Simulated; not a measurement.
Reaction (formal exchange of groups at the Si–C bond): `[SiH3][C]1([SiH3])[AlH][SiH2]1` + `CCCl` → `CC([SiH3])Cl` + `[SiH3][CH]1[AlH][SiH2]1`

Calculated with an electronic-structure code (gas phase, PBE0-D4/def2-TZVP geometries, no zero-point term in ΔE). CBS: MP2 limit from def2 TZ/QZ plus the TZ coupled-cluster correction, frozen cores. Functionals use def2-TZVPP. B3LYP here is the variant with VWN-RPA as its local correlation; programs differ in this. Close contacts that the SMILES don't draw, and that count in the energies: H···Al 1.88 Å in `[SiH3][C]1([SiH3])[AlH][SiH2]1`; H···Al 1.90 Å in `[SiH3][CH]1[AlH][SiH2]1`.

```tsv
level	ΔE (kcal/mol)	difference from CCSD(T)/CBS
PBE-D4	12.0	-1.0
r2SCAN-D4	12.5	-0.5
r2SCANh-D4	12.8	-0.2
BHLYP-D4	13.9	0.9
ωB97X-V	12.3	-0.7
ωB97M-V	12.1	-0.9
PBE	11.3	-1.7
revPBE	11.4	-1.6
BLYP	10.6	-2.4
B3LYP	11.4	-1.6
r2SCANh	12.5	-0.5
CCSD/def2-SVP	12.8	-0.2
HF/def2-TZVPP	13.4	0.4
MP2/def2-QZVPP	13.8	0.8
SCS-MP2/def2-QZVPP	13.5	0.5
CCSD/CBS(def2)	12.9	-0.1
CCSD(T)/CBS	13.0	0
```

Largest T1 diagnostic among the species: 0.014.

From PBE to PBE0 (25 % exact exchange), in def2-TZVPP and without D4, ΔE moves by +1.0 kcal/mol. Leaving LDA and LC-ωPBE aside and taking each functional with its dispersion term where it has one, the values, not all of them listed here, spread over 2.0 kcal/mol, from BLYP-D4 to BHLYP-D4. The D4 term adds +1.3 kcal/mol with B3LYP and +0.8 kcal/mol with PBE0; it sums over pairs of atoms, weighted by their polarisabilities, and B3LYP, whose exchange is more repulsive, gets the larger term.

CCSD(T)/CBS has its own doubt, a few kJ/mol and more with outer-core shells, so smaller differences from it don't rank the levels.

Wall times of runs on species here (8 to 14 atoms): BLYP-D4/def2-TZVPP single point (4 runs), 1.6 to 4.5 s each; LC-wPBE/def2-TZVPP single point (4 runs), 1.9 to 5.5 s each; r2SCAN-D4/def2-TZVPP single point (4 runs), 3.9 to 11 s each; B97M-V/def2-TZVPP single point (4 runs), 7.5 to 18 s each; MP2/def2-QZVPP single point (4 runs), 12 to 48 s each; CCSD(T)/def2-TZVPP single point (4 runs), 26 s to 11 min each. They ran on 2 to 4 threads of Arm Neoverse V1 or Intel Xeon Platinum 8175M. The hosts were shared, and the program was a development build.
